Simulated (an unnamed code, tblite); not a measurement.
Removing and adding an electron: WS2(OMe)2 (C2H6O2S2W). Total charge 0; singlet. Geometry: PBE-D4/def2-SVP. The unnamed code, gas phase; energy differences of separate SCF runs; the oxidised species was run as a doublet alone; the reduced species was run as a doublet alone.

```xyz
13

W     0.256    0.417    0.270
S     0.511    0.620    2.406
S     1.179    2.135   -0.659
O    -1.569    0.387   -0.138
C    -2.763    1.120    0.032
H    -2.972    1.276    1.112
H    -3.599    0.547   -0.421
H    -2.686    2.108   -0.471
O     1.109   -1.140   -0.321
C     2.381   -1.742   -0.429
H     3.071   -1.091   -1.008
H     2.270   -2.714   -0.954
H     2.811   -1.921    0.581
```

In the def2 sets W takes a core potential; there is no spin–orbit coupling. The xTB rows come from tblite.

```csv
level,−HOMO (eV),vertical IE (eV),−LUMO (eV),vertical EA (eV),HOMO–LUMO gap (eV),IE − EA (eV),remarks
GFN1-xTB,10.30,13.27,7.26,4.54,3.04,8.73,–
GFN2-xTB,10.27,13.03,8.02,5.58,2.25,7.44,–
PBE0-D4/def2-TZVPD,6.85,–,2.48,1.01,4.37,–,HOMO above zero (-1 doublet)
BHLYP-D4/def2-TZVPD,7.76,–,1.65,1.22,6.11,–,–
```

Q: Estimate the rows for PBE-D4/def2-TZVP, PBE-D4/def2-TZVPD, PBE0-D4/def2-TZVP, BHLYP-D4/def2-TZVP.

A: 
```tsv
level	−HOMO (eV)	vertical IE (eV)	−LUMO (eV)	vertical EA (eV)	HOMO–LUMO gap (eV)	IE − EA (eV)	remarks
PBE-D4/def2-TZVP	5.74	8.39	3.05	–	2.69	–	–
PBE-D4/def2-TZVPD	5.79	–	3.12	0.72	2.67	–	HOMO above zero (-1 doublet)
PBE0-D4/def2-TZVP	6.82	8.55	2.42	–	4.40	–	–
BHLYP-D4/def2-TZVP	7.74	8.49	1.58	–	6.15	–	spin-contaminated (⟨S²⟩ 0.87) (+1 doublet)
```

   A HOMO above zero means that the electron is unbound at that level or that self-interaction error raises the level; the energy of removing that electron tells which. Raw xTB energy differences between charge states are shifted by several eV; the methods need an empirical correction for them.

Run times (inputs of 13 atoms), wall time, on Intel Xeon Platinum 8259CL: PBE-D4/def2-TZVPD single point in the unnamed code (2 runs), 9.5 to 20 s each on 4 threads; PBE0-D4/def2-TZVP single point in the unnamed code (2 runs), 9.5 to 29 s each on 4 threads; BHLYP-D4/def2-TZVPD single point in the unnamed code (2 runs), 18 to 79 s each on 4 threads. Each time covers all that its run computed. The hosts were shared with other jobs. The unnamed code was a development build.
